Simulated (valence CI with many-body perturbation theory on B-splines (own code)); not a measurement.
Values are calculated unless marked as measured or tabulated.
**Sensitivity of CI+MBPT for Hf³³⁺**

Method: relativistic CI+MBPT: three valence electrons over a frozen Dirac-Fock core [Kr], radial functions for each j: 6 s, 6 p, 5 d, 5 f, 1 g, with the one-electron correlation potential Σ1, the two-electron term Σ2, the three-electron term Σ3, Breit, model QED; selected CI, second order for the rest, scaled by the run's own slope (own B-spline code, finite nucleus).

The last digits are not significant, and no measured levels were compared; by estimate large intervals hold to a few tenths of a per cent, small ones and those within an open d or f shell to about a per cent. Only levels of the ground parity were solved; by the run's estimate the other parity begins above the list, which can be wrong where configurations are misplaced.

The reference run has the lowest level (4d3/2^3) J=3/2 and an ionisation energy of 1363.58 eV. Its largest variational space holds 2447 state functions.

Levels are named by their leading jj configuration (3d3/2^4 stands for four electrons in 3d with j = 3/2), which in mixed levels can hold well under half, so a name can repeat and another be missing. Letters in brackets count levels of one name in rising energy.

Changed runs:
A. selection threshold (hartree) 2e-08 → 2e-07
B. highest l with Σ1, explicit Σ2 and valence Breit (higher l get mean screening factors) 3 → 2
C. Davidson tolerance 2e-05 → 0.0003; core polarisation of operators on → off
D. scale of Σ2 1 → 3 (bad on purpose)

Excitation energies of the reference run in cm⁻¹, and shifts in cm⁻¹:

| Level | Reference | A | B | C | D |
| --- | --- | --- | --- | --- | --- |
| (4d3/2^2 4d5/2) J=5/2 [a] | 101605 | 0 | -208 | 0 | +586 |
| (4d3/2^2 4d5/2) J=3/2 | 120873 | 0 | -56 | 0 | -1366 |
| (4d3/2^2 4d5/2) J=7/2 | 130618 | 0 | -18 | 0 | -2525 |
| (4d3/2^2 4d5/2) J=9/2 | 134169 | +0.1 | +57 | 0 | -4406 |
| (4d3/2^2 4d5/2) J=1/2 | 135722 | 0 | +14 | 0 | -2382 |
| (4d3/2^2 4d5/2) J=5/2 [b] | 195030 | +0.1 | +496 | 0 | -3580 |
| (4d3/2 4d5/2^2) J=7/2 [a] | 231925 | 0 | -50 | 0 | +170 |
| (4d3/2 4d5/2^2) J=9/2 | 244276 | 0 | -18 | 0 | -1606 |
| (4d3/2 4d5/2^2) J=3/2 [a] | 257784 | 0 | +187 | 0 | +601 |
| (4d3/2 4d5/2^2) J=1/2 | 266181 | 0 | +168 | 0 | -387 |
| (4d3/2 4d5/2^2) J=11/2 | 273647 | +0.2 | +259 | 0 | -6018 |
| (4d3/2 4d5/2^2) J=5/2 [a] | 274069 | +0.1 | +289 | 0 | -4682 |
| Ionisation energy (eV) | 1363.58 | 0 | -0.08 | 0 | +3.43 |

No effect on these energies: C.

Time and hardware: 5 timed runs behind this took 16 to 25 s of wall time each (median 24 s), on one thread of AMD EPYC 9R14 (Zen 4). The hosts were shared, so the times are rough.
